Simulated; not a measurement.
Au(NCMe)(SH) (C₂H₄AuNS). The state is a singlet with charge 0. Geometry PBE-D4/def2-SVP.

Cartesian coordinates in Å:
```
Au 0.583 -1.934 0.972
N 0.037 -0.156 0.206
C -0.276 0.879 -0.240
C -0.664 2.164 -0.788
H -0.819 2.896 0.031
H -1.608 2.071 -1.363
H 0.127 2.550 -1.463
S 1.190 -3.913 1.913
H 1.429 -4.557 0.732
```

In the def2 sets Au takes a core potential; there is no spin–orbit coupling.

(1) Estimate the orbital energies around the gap (eV) with LDA (SPW92)/def2-TZVP, r2SCAN-D4/def2-TZVP, B97M-V/def2-TZVP, PBE0-D4/def2-SVP, PBE0-D4/def2-TZVPD.

Answers

(1) 
| orbital | LDA (SPW92)/def2-TZVP | r2SCAN-D4/def2-TZVP | B97M-V/def2-TZVP | PBE0-D4/def2-SVP | PBE0-D4/def2-TZVPD |
| --- | --- | --- | --- | --- | --- |
| HOMO−5 | -7.76 | -7.79 | -7.74 | -8.79 | -8.85 |
| HOMO−4 | -7.10 | -7.21 | -7.20 | -8.40 | -8.46 |
| HOMO−3 | -7.09 | -7.20 | -7.19 | -8.40 | -8.46 |
| HOMO−2 | -7.02 | -7.04 | -7.03 | -8.03 | -8.10 |
| HOMO−1 | -6.35 | -6.27 | -6.04 | -6.96 | -7.05 |
| HOMO | -4.88 | -4.86 | -4.86 | -5.55 | -5.74 |
| LUMO | -2.13 | -1.70 | -1.63 | -0.89 | -1.02 |
| LUMO+1 | -2.02 | -1.61 | -1.54 | -0.80 | -0.94 |
| LUMO+2 | -0.92 | -0.28 | -0.71 | 0.46 | -0.68 |
| LUMO+3 | -0.26 | 0.49 | 0.17 | 1.17 | 0.50 |
| LUMO+4 | 0.12 | 0.68 | 0.34 | 1.29 | 0.88 |
| LUMO+5 | 0.36 | 0.91 | 0.52 | 1.50 | 0.97 |

Time and hardware: 5 timed runs behind this (inputs of 9 atoms) needed 0.75 to 4 s of wall time each (median 2.1 s), on 4 threads of Intel Xeon Platinum 8581C. Among them: PBE0-D4/def2-SVP single point, 0.95 s; B97M-V/def2-TZVP single point, 4 s. The times give a sense of scale, and aren't a controlled comparison. The hosts were shared, and the program was a development build.
